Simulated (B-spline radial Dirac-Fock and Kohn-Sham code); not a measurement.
**Scattering functions of Np⁴⁹⁺**

System: Np⁴⁹⁺ in the configuration [Kr] 4d8.

Input of the calculation (task.json; shells as n, l, electrons):

```json
{"items": [{
  "Z": 93,
  "q": 49,
  "cfg": [[1, 0, 2], [2, 0, 2], [2, 1, 6], [3, 0, 2], [3, 1, 6], [3, 2, 10], [4, 0, 2], [4, 1, 6], [4, 2, 8]],
  "A": 237,
  "rrms": 5.7436,
  "do": ["scatter"],
  "s": [0.0, 0.05, 0.1, 0.15, 0.2, 0.25, 0.3, 0.35, 0.4, 0.45, 0.5, 0.6, 0.7, 0.8, 0.9, 1.0, 1.1, 1.2, 1.4, 1.6, 1.8, 2.0, 2.5, 3.0, 3.5, 4.0, 5.0, 6.0],
  "pz": [0, 0.1, 0.2, 0.3, 0.4, 0.5, 0.6, 0.8, 1.0, 1.2, 1.4, 1.6, 1.8, 2.0, 2.5, 3.0, 4.0, 5.0, 7.0, 10.0, 15.0, 20.0, 30.0, 40.0, 60.0, 100.0],
  "hv_scatter": [1000, 2000, 10000, 17479.3, 30000, 50000, 200000, 500000]
}]}
```

Run with: `python xray_run.py task.json out`

Method: Dirac-Fock orbitals of the configuration average with a finite nucleus. Computed with a radial finite-basis atomic code. f₀ is the Fourier transform of the spherical electron density, S the Waller-Hartree incoherent function, and s = sin θ/λ. The electron scattering factor follows from the Mott-Bethe formula f_e = 0.023934 Å⁻¹·(Z − f₀)/s².

```
s (Å⁻¹)      f₀       S  f_e (Å)
      0  44.000   0.000        –
   0.05  43.960   0.033  469.487
    0.1  43.841   0.133  117.657
   0.15  43.644   0.297   52.502
    0.2  43.370   0.523   29.696
   0.25  43.022   0.809   19.139
    0.3  42.603   1.150   13.402
   0.35  42.116   1.542    9.942
    0.4  41.565   1.981    7.694
   0.45  40.955   2.461    6.151
    0.5  40.291   2.977    5.046
    0.6  38.821   4.094    3.602
    0.7  37.199   5.291    2.726
    0.8  35.471   6.529    2.151
    0.9  33.682   7.778    1.753
      1  31.874   9.016    1.463
    1.1  30.087  10.226    1.244
    1.2  28.352  11.400    1.075
    1.4  25.141  13.627    0.829
    1.6  22.374  15.699    0.660
    1.8  20.089  17.628    0.539
      2  18.250  19.417    0.447
    2.5  15.049  23.244    0.299
      3  12.813  26.183    0.213
    3.5  10.854  28.472    0.160
      4   9.087  30.353    0.126
      5   6.523  33.336    0.083
      6   5.213  35.579    0.058
```

f₀ starts at the number of electrons, 44, and has fallen to half at s ≈ 1.63 Å⁻¹. The sum of ⟨r²⟩ over the electrons is 2.162 bohr². For an ion f_e diverges as s goes to zero, because of the net charge.
